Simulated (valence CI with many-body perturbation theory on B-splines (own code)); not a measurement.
Results of a calculation; reference values are marked as such.
# No LXXXVIII: what the settings do

Method: configuration interaction combined with many-body perturbation theory (CI+MBPT): five valence electrons over a frozen Dirac-Fock core [Ne], a basis of 6 s, 6 p, 5 d, 3 f, 1 g functions for each j, with the one-electron correlation potential Σ1, the two-electron term Σ2, the three-electron term Σ3, Breit, model QED; selected CI, second order for the rest, scaled by the run's own slope (own B-spline code, finite nucleus).

The last digits are not significant, and no measured levels were compared; by estimate large intervals hold to a few tenths of a per cent, small ones and those within an open d or f shell to about a per cent. Among the levels kept, up to 860 cm⁻¹ of a level comes from second order outside the variational space, and about a tenth of that is noise between levels of different J, which matters for small intervals.

The reference run has the lowest level (3s^2 3p1/2^2 3p3/2) J=3/2 and an ionisation energy of 12979.1 eV. Its largest variational space holds 9999 state functions.

Levels are named by their leading jj configuration (3d3/2^4 stands for four electrons in 3d with j = 3/2), which in mixed levels can hold well under half, so a name can repeat and another be missing. Letters in brackets count levels of one name in rising energy.

Changed runs:
A. scale of Σ2 1 → 0.8; factor on the speed of light 1 → 10; QED terms on → off
B. size limit of the variational space 10000 → 6000
C. scale of Σ1 1 → 0; scale of Σ2 1 → 0; three-electron term on → off
D. correlating orbitals by l 3 3 3 2 1 → 0 0 0 0 0 (bad on purpose)

Excitation energies of the reference run in cm⁻¹, and shifts in cm⁻¹:

| Level | Reference | B | C | D |
| --- | --- | --- | --- | --- |
| (3s^2 3p1/2^2 3d3/2) J=3/2 | 2817660 | -1.5 | +8463 | +1031 |
| (3s^2 3p1/2^2 3d5/2) J=5/2 | 5859520 | -3.4 | +8181 | +689 |
| (3s^2 3p1/2 3p3/2^2) J=3/2 | 14139900 | -1.3 | -7713 | -3355 |
| (3s^2 3p1/2 3p3/2^2) J=5/2 | 14265400 | -2.5 | -7037 | -2665 |
| (3s^2 3p1/2 3p3/2^2) J=1/2 | 14460500 | +3.8 | -6446 | -1997 |
| (3s 3p1/2^2 3p3/2^2) J=5/2 | 16564000 | -4.5 | -3750 | -3373 |
| (3s^2 3p1/2 3p3/2 3d3/2) J=3/2 [a] | 16807400 | -6.1 | -1345 | -2563 |
| (3s^2 3p1/2 3p3/2 3d3/2) J=5/2 [a] | 16901800 | -4.1 | +9.4 | -2542 |
| (3s 3p1/2^2 3p3/2^2) J=1/2 | 16904700 | +2.7 | -1796 | -2251 |
| (3s^2 3p1/2 3p3/2 3d3/2) J=1/2 [a] | 16970200 | +2.1 | -32 | -2577 |
| (3s^2 3p1/2 3p3/2 3d3/2) J=3/2 [b] | 16990800 | -6.7 | +538 | -2384 |
| (3s^2 3p1/2 3p3/2 3d3/2) J=7/2 | 17036400 | -1.9 | +427 | -1546 |
| Ionisation energy (eV) | 12979.1 | +0.0008 | -0.6 | -1.1 |

Run A ends with another lowest level, (3s^2 3p1/2 3p3/2^2) J=3/2, and an ionisation energy of 12564.8 eV.

Cost: 5 timed runs behind this took 9.8 to 20 s of wall time each (median 19 s), on one thread of Arm Neoverse V1. The hosts were shared with other jobs.
